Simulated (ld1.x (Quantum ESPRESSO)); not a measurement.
## Scattering properties, ultrasoft potential for Pm (Z = 61)

```
Element                 : Pm (Z = 61)
Generator               : ld1.x (Quantum ESPRESSO) 7.5
Type                    : ultrasoft
Functional              : PBE
Relativity              : fully relativistic
Frozen core             : [Kr] 4d10
Valence charge          : 15
Reference configuration : 4f5 5s2 5p6 5d0 6s2 6p0
Partial waves           : 5s (bound): rcut 2.45, rcutus 2.85 bohr; 6s (bound): rcut 2.45, rcutus 2.85 bohr; 5p (bound): rcut 2.25, rcutus 3.05 bohr; 6p (bound, empty): rcut 2.25, rcutus 3.05 bohr; 5d (bound, empty): rcut 2.35, rcutus 3.05 bohr; 5d channel at 4.15 Ry: rcut 2.35, rcutus 3.05 bohr; 4f (bound): rcut 1.35, rcutus 1.80 bohr; 4f channel at 1.1 Ry: rcut 1.35, rcutus 1.80 bohr
Local potential         : all-electron potential smoothed inside 2.60 bohr (lloc = -1)
Core correction         : none
Augmentation charge     : PSQ, radius 1.30 bohr
```

Open shells are filled in proportion to 2j + 1 (rel_dist='average').

The phase is arctan(r·u′/u) with u = r·R(r), unwrapped; energies in Ry, scanned from -5 to 5 Ry. A pole is an energy at which the radial function vanishes at the test radius. The pseudo phase is shifted by a multiple of π to meet the all-electron one at the reference energy, and phase errors are pseudo minus all-electron; the curves can meet again beyond the range given. Levels narrower than the energy grid can be missing from the lists of poles.

| channel | radius (bohr) | reference energy (Ry) | poles, all-electron | poles, pseudo | unbroken range about the reference energy with phases within 0.05 rad | phase error 1 Ry above the reference energy (rad) |
| --- | --- | --- | --- | --- | --- | --- |
| s | 3.31 | -0.26 | -3.04, 1.75 | -3.04, 1.79 | below 3.5 | +0.003 |
| p1/2 | 3.31 | -0.10 | -1.76, 2.62 | -1.75, 0.71 | -0.1 to 0.0 | -0.688 |
| p3/2 | 3.31 | -0.09 | -1.49, 2.89 | -1.48, -0.38, 1.51 | -0.3 to 0.2 | -0.643 |
| d3/2 | 3.31 | -0.14 | 0.42, 4.68 | 0.41, 4.67 | below 1.7 | -0.009 |
| d5/2 | 3.31 | -0.13 | 0.46, 4.75 | 0.45, 4.73 | below 1.8 | -0.009 |
| f5/2 | 3.31 | -0.18 | -0.15, 2.76 | -0.15, 2.78 | below 4.3 | +0.000 |
| f7/2 | 3.31 | -0.14 | -0.11, 2.78 | -0.11, 2.79 | below 4.3 | +0.000 |

The ghost test of this file was not conclusive. Its overlap operator is not positive definite in a basis up to 400 Ry (lowest eigenvalue s -0.0046, p1/2 -10551.52, p3/2 -3.99), so the file is unfit for use: the generalised eigenproblem breaks down once the basis is large enough, and its test numbers describe a broken file.

Phases in the p3/2 channel:

```json
{"E (Ry)": "-5.00", "all-electron": "1.427", "pseudo": "4.572"}
{"E (Ry)": "-4.48", "all-electron": "1.417", "pseudo": "4.563"}
{"E (Ry)": "-3.96", "all-electron": "1.405", "pseudo": "4.553"}
{"E (Ry)": "-3.44", "all-electron": "1.389", "pseudo": "4.538"}
{"E (Ry)": "-2.92", "all-electron": "1.365", "pseudo": "4.518"}
{"E (Ry)": "-2.40", "all-electron": "1.324", "pseudo": "4.480"}
{"E (Ry)": "-1.88", "all-electron": "1.152", "pseudo": "4.325"}
{"E (Ry)": "-1.36", "all-electron": "-1.675", "pseudo": "1.480"}
{"E (Ry)": "-0.84", "all-electron": "-1.813", "pseudo": "1.360"}
{"E (Ry)": "-0.32", "all-electron": "-1.932", "pseudo": "-2.023"}
{"E (Ry)": "0.20", "all-electron": "-2.195", "pseudo": "-2.256"}
{"E (Ry)": "0.72", "all-electron": "-3.241", "pseudo": "-4.144"}
{"E (Ry)": "1.24", "all-electron": "-4.277", "pseudo": "-4.636"}
{"E (Ry)": "1.76", "all-electron": "-4.535", "pseudo": "-4.760"}
{"E (Ry)": "2.28", "all-electron": "-4.641", "pseudo": "-4.834"}
{"E (Ry)": "2.80", "all-electron": "-4.704", "pseudo": "-4.902"}
{"E (Ry)": "3.32", "all-electron": "-4.752", "pseudo": "-4.986"}
{"E (Ry)": "3.84", "all-electron": "-4.799", "pseudo": "-5.122"}
{"E (Ry)": "4.36", "all-electron": "-4.857", "pseudo": "-5.413"}
{"E (Ry)": "4.88", "all-electron": "-4.952", "pseudo": "-6.175"}
```

Cost: the calculation behind this took 5.9 s (wall time) on one thread (processor not recorded).
